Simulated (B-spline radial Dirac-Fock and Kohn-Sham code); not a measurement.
# Bk²⁺: non-radiative channels of the L2 vacancy

System: Bk²⁺, configuration [Rn] 5f9, inside a Watson sphere of charge -2 and radius 2.7 Å (a model of the Madelung potential; inside it an electron's potential energy is raised by 10.7 eV).

Level of theory: one-electron (LDA, Dirac) transition rates at Dirac-Fock energies; a B-spline atomic structure program. Kinetic energies are configuration averages from the vacuum level; the two-hole energies are estimated from single-hole states.

```tsv
transition	kinetic energy (eV)	width (meV)	share (%)
L2-L3M4	425.8	1350	23.8
L2-L3M5	664.7	296	5.2
L2-L3N2	3299.3	262	4.6
L2-L3N3	3622.1	51.2	0.9
L2-L3N4	3914.6	272	4.8
L2-L3N5	3974.7	63.4	1.1
L2-L3O2	4573.0	60.9	1.1
L2-L3O4	4770.2	55.6	1.0
L2-M1M2	11573.9	155	2.7
L2-M2M2	11956.1	152	2.7
L2-M2M3	13137.3	358	6.3
L2-M2M4	13767.2	156	2.8
L2-M2M5	13982.6	221	3.9
L2-M3M4	14927.4	180	3.2
L2-M4M4	15545.3	125	2.2
L2-M4M5	15771.4	501	8.9
L2-M2N2	16597.7	66.9	1.2
L2-M2N3	16914.0	93.0	1.6
L2-M2N5	17265.7	56.6	1.0
L2-M3N2	17757.9	61.9	1.1
L2-M4N3	18706.2	43.5	0.8
L2-M4N4	19001.5	52.6	0.9
L2-M4N5	19057.5	117	2.1
L2-M5N4	19225.4	85.7	1.5
```

Coster-Kronig rates are the weakest part of this model and often come out 1.5 to 2.5 times too large. The listed channels hold 85 % of the non-radiative rate. Summed by principal shells, of 5.65 eV in all: LMM 34.1 %, LLM 29.0 %, LMN 15.3 %, LLN 12.4 %, LMO 3.3 %, LLO 2.7 %.

Values without a named source are computed, but for edge energies of neutral atoms, which are taken from tables.
